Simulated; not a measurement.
CF₃NOSn (`O=C=[N][Sn]([F])([F])[F]`), one more setting.

```yaml
crystal:
  periodic: [false, false, false]
  atoms:
    - {symbol: O, position_ang: [0.618670, 2.754348, 1.113592]}
    - {symbol: C, position_ang: [0.293537, 1.880515, 0.427812]}
    - {symbol: N, position_ang: [-0.069225, 1.032311, -0.356300]}
    - {symbol: Sn, position_ang: [-0.165015, -0.927034, -0.306470]}
    - {symbol: F, position_ang: [-1.362971, -1.542817, 1.008825]}
    - {symbol: F, position_ang: [1.512274, -1.710465, 0.037396]}
    - {symbol: F, position_ang: [-0.766069, -1.554858, -1.970456]}
basis:
  gaussian: {orbitals: def2-SVP}
hamiltonian: {xc: {name: CAM-B3LYP}, dispersion: d3bj}
output: {forces: true}
```

```sh
$ dft run in.yaml --threads 4 --pin off --events-out ev --progress --plain --max-ram 10444MiB
```

Shortened log:

```
Functional definition: CAM-B3LYP
1134 factors; integrals over basis functions are off by at most 6.9e-4 eV
257 factors; integrals over basis functions are off by at most 1.2e-5 eV
mean field evaluation 1: about -18535.0461 eV, gradient 7.1e1 eV
mean field evaluation 2: about -18529.4572 eV, gradient 9.6e1 eV
mean field evaluation 4: about -18543.6905 eV, gradient 4.1e0 eV
mean field evaluation 8: about -18543.8895 eV, gradient 4.5e-1 eV
mean field evaluation 16: about -18543.8899 eV, gradient 1.9e-4 eV
mean field -18543.88986804 eV, -681.4753831506 hartree, gradient 2.9e-5 eV, S^2 0.000000; 0 other end points of the search recorded, 0 dependent functions left out
reference -18543.88998215 eV, -681.4753873439 hartree; 35, 35 occupied and 75, 75 virtual orbitals, 1134 factors
Total energy: -18544.01754168 eV, -681.4800750701 hartree
Atom 0 at     0.618670     2.754348     1.113592 Å, force     0.055334     0.102266     0.123458 eV/Å
Atom 1 at     0.293537     1.880515     0.427812 Å, force     0.027151     0.316628     0.022077 eV/Å
Atom 2 at    -0.069225     1.032311    -0.356300 Å, force    -0.012400    -0.010060    -0.029967 eV/Å
Atom 3 at    -0.165015    -0.927034    -0.306470 Å, force    -0.025870     0.267879    -0.105798 eV/Å
Atom 4 at    -1.362971    -1.542817     1.008825 Å, force    -0.372318    -0.191392     0.430652 eV/Å
Atom 5 at     1.512274    -1.710465     0.037396 Å, force     0.532459    -0.241093     0.122785 eV/Å
Atom 6 at    -0.766069    -1.554858    -1.970456 Å, force    -0.204357    -0.244229    -0.563207 eV/Å
Dipole moment:     0.011096     0.148376     0.004913 e Å
```

It took 1.6 s on 4 threads of an Arm Neoverse V2 on a shared host, with 0.27 GiB of host memory at the peak.
